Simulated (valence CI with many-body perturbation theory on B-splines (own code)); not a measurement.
Isoelectronic trend, 71 electrons, Bi12+ to Md30+

Method: relativistic CI+MBPT: three valence electrons over a frozen Dirac-Fock core [Xe] 4f14, radial functions for each j: 9 s, 9 p, 10 d, 8 f, 5 g, 3 h, 1 i, with the one-electron correlation potential Σ1, the two-electron term Σ2, the three-electron term Σ3, Breit, model QED; selected CI, second order for the rest, scaled by the run's own slope (own B-spline code, finite nucleus). Basis and details of the method differ along the sequence, and some ions are missing.

Excitation energies in eV above the lowest level of each ion. Labels name the leading LS component, so a column can jump where levels mix; a blank means that no level of the computed list carries the label, and where several do, the lowest of them is shown. The ionisation energies from NIST are mostly theoretical or semi-empirical. By estimate, terms of the open shell hold to 2 to 4 % up to charges of about 25 and to about 1 % beyond; near the neutral end and where shells cross, configurations can be misplaced by 0.1 to 0.6 eV.

```
  Ion  Lowest level  IE (eV)  IE, NIST (eV)  5d3 2G_7/2  5d3 4P_1/2  5d3 4F_7/2  5d3 4F_9/2  5d3 2D_5/2  5d3 2H_11/2  5d3 2F_7/2
Bi12+    5d3 4F_3/2   230.48        229 ± 3       7.662       4.884       4.372       8.131       10.21        9.732       11.21
At14+    5d3 4F_3/2    287.8        287 ± 3       9.647       5.956       5.509       10.23       12.30        11.95       13.50
Rn15+    5d3 4F_3/2   318.32        317 ± 3                   6.550       6.134       11.40       13.45        13.18       14.76
Fr16+    5d3 4F_3/2   350.08        349 ± 3                   7.184       6.797       12.65       14.68        14.48       16.10
Ra17+    5d3 4F_3/2   383.07        382 ± 3                   7.860       7.501       13.98       16.00        15.87       17.52
Ac18+    5d3 4F_3/2   417.28        416 ± 3       8.247       8.580       14.60       15.40       17.41        17.34       19.03
Th19+    5d3 4F_3/2    452.7        451 ± 4       9.038       9.345       16.06       16.91       18.91        18.90       20.63
Pa20+    5d3 4F_3/2   489.33        488 ± 4       9.874       10.16       17.61       18.51       20.51        20.56       22.32
Cm25+    5d3 4F_3/2   690.56        689 ± 4       14.80       14.98       26.91       28.05       20.17        30.35       32.28
Bk26+    5d3 4F_3/2   734.41        733 ± 4       15.95       16.11       29.10       30.29       21.47        32.64       34.61
Cf27+    5d3 4F_3/2   779.46        778 ± 4       17.16       17.30       31.41       32.65       22.83        35.04       37.05
Es28+    5d3 4F_3/2    825.7        824 ± 4       18.43       18.55       33.84       35.13       24.24        37.57       39.61
Fm29+    5d3 4F_3/2   873.14        871 ± 4       19.76       19.86       36.40       37.73       25.72        40.22       42.30
Md30+    5d3 4F_3/2   921.77        920 ± 4       21.16       21.24       39.10       40.46       27.26        43.00       45.11
```

Task: Does the computed ground configuration or its J change in this range?

Result: No, it stays 5d3 with J = 3/2; its leading component is 64 % 4F at the start and 44 % 4F at the end, where the leading jj configuration holds 99 %.

Shares of the ionisation energy in eV, for some of the ions:

```tsv
Ion	Σ1	Σ2	Σ3	Breit	QED
Bi12+	1.93	0.977	0.00434	-0.101	0.0282
Rn15+	2.05	1.02	0.00581	-0.162	0.0366
Ra17+	2.12	1.05	0.00599	-0.211	0.0426
Th19+	2.18	1.08	0.00564	-0.266	0.0488
Cm25+	2.35	1.16	0.00234	-0.473	0.0695
Cf27+	2.40	1.19	0.000673	-0.557	0.0768
Fm29+	2.45	1.21	-0.00117	-0.649	0.0843
```

Time and hardware: 14 timed runs behind this needed 56 s to 1.9 min of wall time each (median 82 s), on one thread of various AMD EPYC, Arm Neoverse and Intel Xeon processors. The hosts were shared with other jobs, which can slow a run.
